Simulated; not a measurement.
The numbers below are computed, except where a source is named.
Es LXXIII, configuration [Ar] 3d9.

Code: a radial shooting solver on a logarithmic mesh with Libxc functionals. Model: Dirac Kohn-Sham, LB94 model potential, spin-unpolarised, spherical densities, finite nucleus; open shells fill j = l - 1/2 first; Fermi nuclear charge, rms radius 5.85 fm (estimated from 0.836 A^(1/3) + 0.57 fm).

Energy parts (hartree):
kinetic: 37981.4425
electron-nucleus: -70297.4919
Hartree: 3857.6253
(The LB94 potential has no energy functional, so no total or exchange-correlation energy is given.)

Orbitals (lengths in bohr, moments of r in powers of bohr; r(max) is where P^2 peaks; r(90%) holds 90 % of the orbital's charge):
orbital  occ.  eigenvalue (hartree)       <r^4>    r(max)  r(90%)      <r>
1s1/2       2             -5300.390   1.306e-07  0.007059  0.0228  0.01218
2s1/2       2             -1169.897  0.00001676   0.04313  0.0797  0.05008
2p1/2       2             -1140.693   9.270e-06   0.02999  0.0684  0.04001
2p3/2       4             -933.8518  0.00001997   0.03987  0.0832  0.05116
3s1/2       2             -429.4725   0.0005465    0.1210   0.190   0.1285
3p1/2       2             -416.3528   0.0004490    0.1111   0.181   0.1197
3p3/2       4             -365.2461   0.0007551    0.1298   0.206   0.1382
3d3/2       4             -345.3375   0.0004518   0.09852   0.182   0.1181
3d5/2       5             -335.1524   0.0005212    0.1034   0.189   0.1234

The highest occupied level is 3d5/2 at -9120.0 eV. The electron density at the nucleus is 1.109e+07 e/bohr^3. For comparison, the ionisation energy in NIST's Atomic Spectra Database is 9140 eV (theoretical). In exact Kohn-Sham theory the highest level is minus the ionisation energy, but local and semilocal functionals leave it too shallow, through self-interaction and a potential that decays too fast; potentials with the right tail come closer. The density falls to 0.001 e/bohr^3 at r = 0.47 bohr.

Beside tabulated values, note that spin-unpolarised runs miss the spin-polarisation part of the exchange energy of open shells.

Time and hardware: the run behind this needed 0.09 s on one thread (processor not recorded).
